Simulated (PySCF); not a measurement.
Computed spin Hamiltonian

Compound: C7H12O (charge +1 and doublet state).
Geometry (GFN2-xTB, Å), atoms numbered from 1 in this order:
```xyz
20
C7H12O angstrom
C     -3.0316    0.8496    0.5605
C     -2.1459    0.0388   -0.0200
C     -0.8607    0.4842   -0.6217
C      0.3013   -0.2463    0.0685
C      0.4088   -1.7197   -0.2797
C      1.6117    0.3955   -0.5015
C      2.6216    0.6472    0.5690
O      1.7295    0.6131   -1.6584
H     -2.8187    1.8858    0.7748
H     -4.0210    0.5086    0.8233
H     -2.3479   -1.0232   -0.0997
H     -0.8201    0.2459   -1.6899
H     -0.7628    1.5668   -0.5197
H      0.2558   -0.1052    1.1509
H      1.3021   -2.1723    0.1476
H      0.4189   -1.8719   -1.3568
H     -0.4414   -2.2549    0.1453
H      3.5700    0.9134    0.1041
H      2.7461   -0.2213    1.2119
H      2.2791    1.4765    1.1886
```

The hyperfine couplings belong to this conformer and change with its torsions.

The species is `[CH2+][CH]C[C@@H](C)C(C)=O` [radical] (charge +1).

Level of theory: UKS B3LYP, pcH-1 on C H O, non-relativistic, mean-field spin-orbit, GIAO in PySCF. Isolated species at its GFN2-xTB geometry (one conformer only). A GFN2-xTB geometry isn't a minimum of the functional, and hyperfine couplings can be far from their values at a DFT geometry, by a factor of two or more for some ions and for spin on atoms past the first row. The SCF solution wasn't tested for stability.

| Item | Value |
| --- | --- |
| g1, g2, g3 | 2.00156, 2.00233, 2.00596 |
| g_iso | 2.00328 |
| Form of g | rhombic: the two nearest values differ by 18 % of g3 − g1 |
| ⟨S²⟩ | 0.7569 (exact 0.7500) |
| α and β electrons | 31, 30 |
| HOMO–LUMO gap, α and β orbitals | 6.41, 1.55 eV |
| Total energy | -348.88467 Eh |
| Basis functions | 320 |

Isotropic coupling and dipolar principal values T1 to T3, in mT; ρ(0) is the spin density at the nucleus (MHz turned into mT with g_iso):

```csv
atom,isotope,a_iso,T1,T2,T3,Mulliken spin population,ρ(0) (bohr⁻³)
C1,13C,0.58,-0.86,-0.82,1.69,0.30,0.0145
C2,13C,0.01,-0.50,-0.32,0.82,0.11,0.0002
C3,13C,-0.28,-0.22,-0.17,0.39,0.02,-0.0069
C4,13C,-0.37,-0.71,-0.68,1.39,0.14,-0.0092
C5,13C,-0.18,-0.07,-0.05,0.11,0.00,-0.0044
C6,13C,-1.33,-0.53,-0.09,0.62,-0.01,-0.0331
C7,13C,1.62,-0.38,-0.37,0.74,0.09,0.0403
O8,17O,-0.75,-3.79,1.74,2.05,0.35,0.0347
H9,1H,-0.44,-0.37,-0.10,0.48,-0.01,-0.0028
H10,1H,-0.36,-0.41,-0.10,0.51,-0.01,-0.0023
H11,1H,0.08,-0.19,-0.10,0.29,0.00,0.0005
H12,1H,1.32,-0.20,-0.01,0.21,0.01,0.0083
H13,1H,0.18,-0.16,0.04,0.11,0.00,0.0011
H14,1H,-0.28,-0.31,-0.04,0.34,-0.01,-0.0018
H15,1H,0.55,-0.09,-0.05,0.14,0.01,0.0034
H16,1H,-0.03,-0.09,-0.01,0.10,0.00,-0.0002
H17,1H,1.37,-0.09,0.00,0.09,0.02,0.0086
H18,1H,0.38,-0.21,0.03,0.18,0.01,0.0024
H19,1H,-0.29,-0.18,-0.04,0.22,0.00,-0.0018
H20,1H,-0.19,-0.17,-0.04,0.21,0.00,-0.0012
```

The largest Mulliken spin populations are on O8 (+0.35), C1 (+0.30), C4 (+0.14) and C2 (+0.11).

C2, the radical centre as drawn in `[CH2+][CH]C[C@@H](C)C(C)=O`, holds a spin population of +0.11 out of 1.

Axes: g1 points within 7° of the C6–O8 bond.

Under fast tumbling the dipolar parts average out, and these isotropic splittings remain (the largest six): 1 × 1H (H12, I = 1/2, 2 lines) with 1.32 mT, 3 × 1H (H15/H16/H17, I = 1/2, 4 lines) with 0.63 mT, 1 × 1H (H9, I = 1/2, 2 lines) with 0.44 mT, 1 × 1H (H10, I = 1/2, 2 lines) with 0.36 mT, 1 × 1H (H14, I = 1/2, 2 lines) with 0.28 mT and 1 × 1H (H13, I = 1/2, 2 lines) with 0.18 mT.

Means are taken over nuclei equivalent by connectivity, which assumes that they swap fast. H9 and H10 aren't averaged: C1 is flat or nearly so (angle sum 360°), and its turn about the short C1–C2 bond (1.33 Å) is taken as slow. The three 1H nuclei of mean +17.7 MHz run from -0.7 to 38.4 MHz in the frozen geometry. The three 1H nuclei of mean -0.9 MHz run from -8.0 to 10.7 MHz in the frozen geometry.

The 13C coupling of C7 (45.3 MHz) shows only in satellite lines or after enrichment, since that isotope makes up about 1.07 % of natural carbon.

The 17O coupling of O8 (-21.1 MHz) shows only in satellite lines or after enrichment, since that isotope makes up about 0.038 % of natural oxygen.

β density exceeds α density at some nuclei, such as C6 (-0.0331), C4 (-0.0092) and C3 (-0.0069), spin density in bohr⁻³. In a single determinant that takes different orbitals for the two spins, that is spin polarisation.

The PySCF run behind this (20 atoms in its input) needed 1.7 min (wall time) on one thread of Arm Neoverse V1, with a peak memory of 1.1 GiB. The host was shared with other jobs.
